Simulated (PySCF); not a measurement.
Compound: 2-phenylpyridine, C11H9N.
Numbering: `[cH:1]1[cH:2][cH:3][c:4](-[c:5]2[cH:6][cH:7][cH:8][cH:9][n:10]2)[cH:11][cH:12]1` (hydrogens: H13 on C1; H14 on C2; H15 on C3; H16 on C6; H17 on C7; H18 on C8; H19 on C9; H20 on C11; H21 on C12)

Structure used (GFN2-xTB), in Å, numbered top down from 1:
```xyz
21
C11H9N angstrom
C      3.4250   -0.5070   -0.1169
C      2.9066    0.5889    0.5515
C      1.5406    0.7971    0.6014
C      0.6642   -0.0920   -0.0193
C     -0.7969    0.0785    0.0010
C     -1.4377    1.1417    0.6435
C     -2.8182    1.2188    0.6093
C     -3.5332    0.2398   -0.0616
C     -2.8122   -0.7772   -0.6696
N     -1.4990   -0.8572   -0.6411
C      1.2006   -1.1932   -0.6898
C      2.5649   -1.3982   -0.7380
H      4.4930   -0.6644   -0.1529
H      3.5719    1.2876    1.0380
H      1.1694    1.6612    1.1305
H     -0.8747    1.8997    1.1631
H     -3.3303    2.0340    1.1009
H     -4.6105    0.2643   -0.1116
H     -3.3140   -1.5713   -1.2091
H      0.5196   -1.8788   -1.1684
H      2.9621   -2.2555   -1.2616
```

Theory: PBE0/pcSseg-1 in PySCF (dipole) on a GFN2-xTB geometry, gas phase.

Masses are those of the commonest isotopes; rigid-rotor values at the optimised geometry. The values belong to one conformer with, in the numbering `[cH:1]1[cH:2][cH:3][c:4](-[c:5]2[cH:6][cH:7][cH:8][cH:9][n:10]2)[cH:11][cH:12]1`, C3–C4–C5–C6 0°.

Problem. Give the principal moments of inertia and the rotational constants in GHz.

Solution. Ia = 171.24, Ib = 873.09, Ic = 1044.33 u·Å²; 505379 MHz·u·Å²/I gives 2951, 578.8 and 483.9 MHz, that is A = 2.9513, B = 0.5788, C = 0.4839 GHz.

Problem. Classify the top.

Solution. A near-prolate asymmetric top: κ = (2 × 578.8 − 2951 − 483.9)/(2951 − 483.9) = -0.92.

Problem. Is it planar, by Δ = Ic − Ia − Ib?

Solution. Planar: Δ = Ic − Ia − Ib = 0.00 u·Å². For a rigid frame Δ = −2 Σ m c², so it vanishes when all atoms lie in the ab plane; here none is more than 0.01 Å from it.

Problem. Which types of transition are allowed, and where do some lines up to J = 4 fall?

Solution. The dipole components are |μa| = 0.97 D, |μb| = 1.48 D, |μc| = 0.00 D; the mirror of this Cs structure is the ab plane, so μc vanishes by symmetry and there are no c-type lines. The squared components, which scale the intensities, stand as 0.43 : 1.00 (a : b). Some lines, for components of 0.1 D or more:

```json
{"type": "b", "branch": "R", "J(Ka,Kc)": "3(0,3) ← 2(1,2)", "MHz": "897", "lower level (cm⁻¹)": "0.182"}
{"type": "a", "branch": "R", "J(Ka,Kc)": "1(0,1) ← 0(0,0)", "MHz": "1063", "lower level (cm⁻¹)": "0.000"}
{"type": "a", "branch": "R", "J(Ka,Kc)": "2(1,2) ← 1(1,1)", "MHz": "2031", "lower level (cm⁻¹)": "0.115"}
{"type": "a", "branch": "R", "J(Ka,Kc)": "2(0,2) ← 1(0,1)", "MHz": "2123", "lower level (cm⁻¹)": "0.035"}
{"type": "a", "branch": "R", "J(Ka,Kc)": "2(1,1) ← 1(1,0)", "MHz": "2220", "lower level (cm⁻¹)": "0.118"}
{"type": "b", "branch": "Q", "J(Ka,Kc)": "3(1,2) ← 3(0,3)", "MHz": "2717", "lower level (cm⁻¹)": "0.212"}
{"type": "a", "branch": "R", "J(Ka,Kc)": "3(0,3) ← 2(0,2)", "MHz": "3177", "lower level (cm⁻¹)": "0.106"}
{"type": "a", "branch": "R", "J(Ka,Kc)": "3(2,2) ← 2(2,1)", "MHz": "3188", "lower level (cm⁻¹)": "0.429"}
{"type": "a", "branch": "R", "J(Ka,Kc)": "3(1,2) ← 2(1,1)", "MHz": "3329", "lower level (cm⁻¹)": "0.192"}
{"type": "a", "branch": "R", "J(Ka,Kc)": "4(1,4) ← 3(1,3)", "MHz": "4056", "lower level (cm⁻¹)": "0.284"}
{"type": "a", "branch": "R", "J(Ka,Kc)": "4(3,2) ← 3(3,1)", "MHz": "4256", "lower level (cm⁻¹)": "0.939"}
{"type": "a", "branch": "R", "J(Ka,Kc)": "4(2,2) ← 3(2,1)", "MHz": "4277", "lower level (cm⁻¹)": "0.536"}
{"type": "b", "branch": "R", "J(Ka,Kc)": "3(1,3) ← 2(0,2)", "MHz": "5325", "lower level (cm⁻¹)": "0.106"}
{"type": "b", "branch": "Q", "J(Ka,Kc)": "4(2,2) ← 4(1,3)", "MHz": "6832", "lower level (cm⁻¹)": "0.451"}
{"type": "b", "branch": "Q", "J(Ka,Kc)": "3(2,1) ← 3(1,2)", "MHz": "6991", "lower level (cm⁻¹)": "0.303"}
{"type": "b", "branch": "Q", "J(Ka,Kc)": "2(2,0) ← 2(1,1)", "MHz": "7120", "lower level (cm⁻¹)": "0.192"}
{"type": "b", "branch": "R", "J(Ka,Kc)": "2(2,1) ← 1(1,0)", "MHz": "9338", "lower level (cm⁻¹)": "0.118"}
{"type": "b", "branch": "Q", "J(Ka,Kc)": "4(3,1) ← 4(2,2)", "MHz": "12068", "lower level (cm⁻¹)": "0.679"}
{"type": "b", "branch": "Q", "J(Ka,Kc)": "3(3,0) ← 3(2,1)", "MHz": "12088", "lower level (cm⁻¹)": "0.536"}
{"type": "b", "branch": "Q", "J(Ka,Kc)": "3(3,1) ← 3(2,2)", "MHz": "12101", "lower level (cm⁻¹)": "0.536"}
{"type": "b", "branch": "Q", "J(Ka,Kc)": "4(4,0) ← 4(3,1)", "MHz": "16934", "lower level (cm⁻¹)": "1.081"}
{"type": "b", "branch": "Q", "J(Ka,Kc)": "4(4,1) ← 4(3,2)", "MHz": "16935", "lower level (cm⁻¹)": "1.081"}
{"type": "b", "branch": "R", "J(Ka,Kc)": "4(4,1) ← 3(3,0)", "MHz": "21191", "lower level (cm⁻¹)": "0.939"}
```

GFN2-xTB frequencies: not computed here. These are rigid-rotor constants of the computed structure; measured ground-state constants (B0) also hold zero-point vibration. Quadrupole hyperfine structure (14N) is left out.

Hardware: x86-64 server, one thread, shared host. Cost: 42 s. This is the PBE0/pcSseg-1 job that gave the dipole, with the shieldings it also computed.
